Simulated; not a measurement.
A set of 12 reactions (group exchange), with CCSD(T)/CBS values in kJ/mol:

| reaction | ΔE |
| --- | --- |
| `B[SiH](C)N=C` + `CC` → `B[SiH](C)CC` + `C=N` | 49.0 |
| `CB(C)N` + `[SiH3]Cl` → `CB(N)[SiH2]Cl` + CH₄ | 7.4 |
| `C/N=C(\C)S` + `[NH2][InH][Cl]` → `[CH3][In]([NH2])[Cl]` + `CC(=N)S` | -63.6 |
| `[BH2][GaH][GeH2][CH3]` + `C#C` → `C#[C][GeH2][CH3]` + `[BH2][GaH2]` | 20.0 |
| `CBO[SiH2]F` + `C1C[SiH2]1` → `F[SiH2]C1C[SiH2]1` + `CBO` | 80.2 |
| `NCB(O)O` + `FCI` → `OB(O)CI` + `NCF` | -44.5 |
| `FC[SiH2][ZnH]` + CH₄ → `C[SiH2]CF` + `[ZnH2]` | 29.7 |
| `Cl[SiH](Cl)[GeH3]` + `NCc1ccccc1` → `NC[SiH](Cl)Cl` + `[GeH3][c]1ccccc1` | 2.6 |
| `C#CB(O)F` + `OBOCF` → `OBB(O)F` + `C#COCF` | 311.7 |
| `[CH3][Ga]([F])[SeH]` + `[CH3][GeH2][Cl]` → `[CH3][GeH]([Cl])[SeH]` + `[CH3][GaH][F]` | 47.1 |
| `N[CH2][GeH2][SiH3]` + `N=CF` → `N=C(F)[SiH3]` + `N[CH2][GeH3]` | 29.3 |
| `[SiH3][SiH2]S` + `BO[SiH2]N` → `BO[SiH](N)[SiH3]` + `[SiH3]S` | 9.0 |

Gas-phase electronic energies from the program, PBE0-D4/def2-TZVP geometries. CCSD(T)/CBS adds triple-zeta CCSD(T) − MP2 to the extrapolated MP2 energy (def2 sets, frozen cores). This one scheme is used for every species. DFT in def2-TZVPP. B3LYP here is the variant with VWN-RPA as its local correlation; programs differ in this. Elements past krypton have def2 core potentials. For Ga, Ge, I, In, Se outer-core shells are correlated without core-valence functions, which leaves a few kJ/mol of doubt a bond. Scalar relativity is left out up to krypton. One conformer a species, not always the lowest.

Question: Give the mean, mean absolute and largest difference (level minus CCSD(T)/CBS, kJ/mol) for: PBE-D4, r2SCAN-D4, PBE0-D4, B3LYP-D4, B2PLYP, r2SCAN, B3LYP, HF/def2-TZVPP, MP2/def2-TZVPP, MP2/def2-QZVPP, SCS-MP2/def2-QZVPP, HF/CBS(def2), MP2/CBS(def2), CCSD/CBS(def2). (Best estimate.)

Answer: Computed: 
```tsv
level	mean	mean absolute	largest
PBE-D4	-0.8	8.4	-22.9
r2SCAN-D4	0.9	2.6	6.2
PBE0-D4	0.2	6.0	-15.8
B3LYP-D4	0.8	3.7	8.6
B2PLYP	1.2	2.6	7.9
r2SCAN	1.1	2.3	5.6
B3LYP	2.4	4.3	9.5
HF/def2-TZVPP	3.8	9.9	23.4
MP2/def2-TZVPP	-1.0	3.6	-9.2
MP2/def2-QZVPP	-0.7	3.4	7.9
SCS-MP2/def2-QZVPP	-0.5	4.0	-10.3
HF/CBS(def2)	3.8	10.6	25.3
MP2/CBS(def2)	-0.4	3.2	8.4
CCSD/CBS(def2)	0.8	1.2	3.4
```

The largest T1 diagnostic in the set is 0.016, for `[ZnH2]` (customary mark 0.02).

CCSD(T)/CBS is a level of theory with its own doubt, and the functionals carry their triple-zeta basis error, so these figures describe this set and don't rank the functionals.

Wall-clock times of runs on species here (3 to 17 atoms): PBE-D4/def2-TZVPP single point (47 runs), 0.3 to 8 s each on 2 to 4 threads, plus one NVIDIA H100 GPU for 2 of the runs; r2SCAN-D4/def2-TZVPP single point (47 runs), 0.6 to 14 s each on 2 to 4 threads, plus one NVIDIA H100 GPU for 2 of the runs; PBE0-D4/def2-TZVP relaxation (47 runs), 0.85 to 90 s each on 2 to 4 threads, plus one NVIDIA H100 GPU for 4 of the runs; PBE0-D4/def2-TZVP vibrational analysis (36 runs), 1.7 s to 3.5 min each on 2 to 4 threads, plus one NVIDIA H100 GPU for 3 of the runs. They ran on various AMD EPYC, Arm Neoverse and Intel Xeon processors (where recorded). Some hosts and some GPUs were shared, so the times are rough. The program was a development build.
